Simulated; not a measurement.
The thorium ion Th2+ inside a hard spherical wall (all orbitals vanish at R), configuration held at [Rn] 5f1 6d1 and not refilled when levels cross. All-electron calculation, scalar-relativistic Kohn-Sham, PBE, spin-unpolarised, spherical densities, finite nucleus; Fermi nuclear charge, rms radius 5.7848 fm. Program: a radial shooting solver on a logarithmic mesh with Libxc functionals. Eigenvalues in eV, with the zero of energy where the potential of the charges vanishes at infinity; a dash marks a level that is unbound or too diffuse for the functional's potential to be trusted. A positive occupied level is held by the wall or, in an anion where self-interaction has pushed it up, behind a barrier. The pressure on the wall is -dE/dV.

R (bohr)	E (hartree)	kinetic (hartree)	e(6s)	e(6p)	e(7s, empty)	e(6d)	e(5f)	e(7p, empty)	pressure (GPa)
free	-26432.7963	30775.984	-55.873	-33.969	-14.295	-13.743	-13.702	-9.837	0
15	-26432.7963	30775.984	-55.873	-33.969	-14.295	-13.743	-13.702	-9.836	< 0.0001
10	-26432.7962	30775.984	-55.870	-33.966	-14.290	-13.740	-13.699	-9.794	0.00101
8	-26432.7956	30775.990	-55.838	-33.936	-14.214	-13.702	-13.667	-9.450	0.0340
2.5	-26427.0690	30803.582	-30.808	-2.672	88.993	37.100	14.227	124.76	4900
2	-26413.5908	30858.051	8.874	49.523	222.25	108.92	48.018	277.00	29000
1.5	-26354.7483	31065.093	160.13	234.42	609.88	329.73	146.43	700.84	249000

Cost: 7 timed runs behind this took 0.21 to 0.25 s of wall time each (median 0.23 s), on one thread (processor not recorded).
